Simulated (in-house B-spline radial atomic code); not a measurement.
The outermost shell (largest non-relativistic mean radius) with and without relativity; Dirac values are averaged over j. Computed with a radial B-spline atomic code at the basis-set limit: non-relativistic Hartree-Fock and Dirac-Hartree-Fock, averages of the configuration (point nuclei without relativity, finite nuclei with it).

For ions that NIST doesn't list, the configuration is carried over from the isoelectronic series.

| ion | configuration | outermost shell | radius non-relativistic (bohr) | radius Dirac (bohr) | radius change (%) | level non-relativistic (eV) | level Dirac (eV) | spin-orbit splitting (eV) |
| --- | --- | --- | --- | --- | --- | --- | --- | --- |
| Fl4+ | [Rn] 5f14 6d9 7s1 | 7s | 2.5 | 1.9739 | -21.045 | -43.087 | -57.021 | - |
| Mc4+ | [Rn] 5f14 6d10 7s1 | 7s | 2.4617 | 1.924 | -21.84 | -43.788 | -58.832 | - |
| Lv4+ | [Rn] 5f14 6d10 7s2 | 7s | 2.377 | 1.8628 | -21.632 | -45.700 | -61.267 | - |
| Ts4+ | [Rn] 5f14 6d10 7s2 7p1 | 7p | 2.5326 | 2.3336 | -7.8598 | -41.475 | -44.878 | 12.135 |
| Og4+ | [Rn] 5f14 6d10 7s2 7p2 | 7p | 2.4347 | 2.2462 | -7.7418 | -43.763 | -47.431 | 14.022 |

Timing: 10 timed runs behind this took 0.12 to 2.3 s of wall time each (median 0.94 s), on one thread (processor not recorded).
